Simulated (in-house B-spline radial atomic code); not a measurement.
Inner levels of nobelium as electrons are removed. A shift is the extra binding of the orbital against the neutral atom ([Rn] 5f14 7s2). Computed with an all-electron radial atomic-structure program (B-spline basis): non-relativistic Hartree-Fock, average of the configuration, point nuclei.

This level leaves out relativity, spin-orbit splitting included, which matters for heavy ions.

```
  ion  configuration  shift of 3d (eV)  shift of 2p (eV)  shift of 4s (eV)  radius of 3d (bohr)  radius of 2p (bohr)  radius of 4s (bohr)  Σ<r²> (bohr²)  change of density at nucleus (bohr⁻³)
   No  [Rn] 5f14 7s2                 0                 0                 0               0.1246             0.052042              0.31829         107.31                                      -
  No+  [Rn] 5f14 7s1            5.6712            5.6744            5.6649               0.1246             0.052042              0.31829          74.42                                 -4.354
 No2+      [Rn] 5f14                 ?                 ?                 ?                    ?                    ?                    ?              ?                                      ?
 No3+      [Rn] 5f13            31.817             31.55            31.774               0.1246             0.052043              0.31828         49.361                                  5.486
 No4+      [Rn] 5f12            52.683            52.119            52.554               0.1246             0.052043              0.31826         46.088                                 26.118
 No5+      [Rn] 5f11                 ?                 ?                 ?                    ?                    ?                    ?              ?                                      ?
 No6+      [Rn] 5f10            98.681            97.477            98.158               0.1246             0.052044               0.3182         40.738                                  71.97
 No7+       [Rn] 5f9            123.63            122.09            122.79               0.1246             0.052044              0.31816         38.487                                 97.008
 No8+       [Rn] 5f8            149.79             147.9            148.53               0.1246             0.052045              0.31811         36.448                                 123.39
 No9+       [Rn] 5f7            177.11            174.87            175.34              0.12459             0.052046              0.31806         34.583                                 151.08
No10+       [Rn] 5f6                 ?                 ?                 ?                    ?                    ?                    ?              ?                                      ?
No11+       [Rn] 5f5            235.08            232.12            231.98              0.12459             0.052047              0.31792         31.273                                 210.31
No12+       [Rn] 5f4            265.67            262.34            261.72              0.12459             0.052047              0.31784         29.791                                 241.81
```

**Question.** Fill in the row of No2+.

**Answer.** shift of 3d (eV): 12.549; shift of 2p (eV): 12.56; shift of 4s (eV): 12.529; radius of 3d (bohr): 0.1246; radius of 2p (bohr): 0.052042; radius of 4s (bohr): 0.31829; Σ<r²> (bohr²): 53.229; change of density at nucleus (bohr⁻³): -13.45.

**Question.** Fill in the row of No5+.

**Answer.** shift of 3d (eV): 75.005; shift of 2p (eV): 74.128; shift of 4s (eV): 74.719; radius of 3d (bohr): 0.1246; radius of 2p (bohr): 0.052043; radius of 4s (bohr): 0.31823; Σ<r²> (bohr²): 43.248; change of density at nucleus (bohr⁻³): 48.326.

**Question.** Fill in the row of No10+.

**Answer.** shift of 3d (eV): 205.56; shift of 2p (eV): 202.96; shift of 4s (eV): 203.17; radius of 3d (bohr): 0.12459; radius of 2p (bohr): 0.052046; radius of 4s (bohr): 0.31799; Σ<r²> (bohr²): 32.865; change of density at nucleus (bohr⁻³): 180.06.

Run times: 13 timed runs behind this needed 0.1 to 0.18 s of wall time each (median 0.14 s), on one thread (processor not recorded).
